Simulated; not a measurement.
Reactions of `C=C(O)[SiH2]P`.

Computed with an electronic-structure code on PBE0-D4/def2-TZVP structures; ΔE is electronic, products minus reactants. CBS: MP2 limit from def2 TZ/QZ plus the TZ coupled-cluster correction, frozen cores. This one scheme is used for every species, atoms too. For atomizations the MP2-based limit and the directly extrapolated one differ by several kJ/mol either way, and by 10 to 25 for some Ge, Se and Sn compounds, so smaller differences from it don't rank the levels. Functionals use def2-TZVPP. No spin–orbit coupling; open shells (•) take unrestricted orbitals. Spin–orbit coupling would lower the free atoms: a little for C, O, Si. def2 core potentials past Kr. For As, Sb, Se outer-core shells are correlated without core-valence functions, so the limit isn't a true one: a few kJ/mol of doubt a bond, and 10 to 20 or more in all where bonds break to atoms. Scalar relativity is left out up to krypton. Each species was taken in one conformer, which may not be the lowest.

```tsv
reaction	CCSD(T)/CBS(def2) (kcal/mol)
`C=C(O)[SiH2]P` + `[OH][SbH2]` → `P[O][SbH2]` + `C=C(O)[SiH3]`	9.8
`C=C(O)[SiH2]P` + HCl → `C=C(O)Cl` + `[SiH3]P`	14.2
`C=C(O)[SiH2]P` + `NC(F)S` → `FC(S)NP` + `C=C(O)[SiH3]`	10.8
`C=C(O)[SiH2]P` + `[SeH][SiH2][SeH]` → `P[Se][SiH2][SeH]` + `C=C(O)[SiH3]`	2.9
`C=C(O)[SiH2]P` + `N=C=O` → `O=C=NP` + `C=C(O)[SiH3]`	10.4
`C=C(O)[SiH2]P` + H₂O → `C=C(O)[SiH2]O` + PH₃	?
`C=C(O)[SiH2]P` + `C=O` → `C=C(O)[SiH2]C=O` + PH₃	10.2
`C=C(O)[SiH2]P` → 2 C• + 7 H• + O• + P• + Si•	?
`C=C(O)[SiH2]P` + `O[AsH2]` → `PO[AsH2]` + `C=C(O)[SiH3]`	?
`C=C(O)[SiH2]P` + H₂ → `C=C(O)[SiH3]` + PH₃	2.7
```

(1) Fill in the missing values. (An estimate is asked.)

Largest T1 diagnostic: 0.018, for `N=C=O`.

Results:

(1) The calculation gave: `C=C(O)[SiH2]P` + H₂O → `C=C(O)[SiH2]O` + PH₃: -15.8 kcal/mol; `C=C(O)[SiH2]P` → 2 C• + 7 H• + O• + P• + Si•: +1010.0 kcal/mol; `C=C(O)[SiH2]P` + `O[AsH2]` → `PO[AsH2]` + `C=C(O)[SiH3]`: +11.2 kcal/mol.

Wall-clock times of runs on species here (2 to 12 atoms): PBE0-D4/def2-TZVPP single point (21 runs), 0.05 to 19 s each; PBE0-D4/def2-TZVP relaxation (21 runs), 0.15 s to 3.4 min each; CCSD(T)/def2-TZVPP single point (21 runs), 0.1 s to 7 min each; PBE0-D4/def2-TZVP vibrational analysis (21 runs), 0.15 s to 7.7 min each. They ran on 2 to 4 threads of various AMD EPYC, Arm Neoverse and Intel Xeon processors (where recorded). Some hosts were shared, and the program was a development build.
